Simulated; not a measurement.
CH8BNSi, SMILES `BN(C)[SiH3]`. The species carries charge 0 and has multiplicity 1.

Cartesian coordinates in Å:
```
B -0.8224 -0.6858 -1.2447
N -0.1451 -0.0276 -0.2173
C -0.1063 1.4275 -0.1288
Si 0.7104 -0.8894 1.0439
H -0.8235 -1.8829 -1.2717
H -1.3904 -0.0400 -2.0810
H -0.6669 1.8622 -0.9565
H -0.5466 1.7777 0.8104
H 0.9228 1.7984 -0.1741
H 2.1424 -0.4842 1.0333
H 0.5789 -2.3448 0.8179
H 0.1468 -0.5111 2.3684
```

Task: Give the diagnostics of a CCSD(T)/def2-TZVPP run (frozen core, the Gaussian-basis code of the program). (Best estimate.)

Result: the program gave: T1 = 0.0124, largest single amplitude 0.033, largest double 0.029, (T) share of the correlation energy 3.6 %, 9 CCSD cycles. The RHF solution is stable towards an unrestricted one. T1 lies under the customary mark of 0.02 for closed shells.
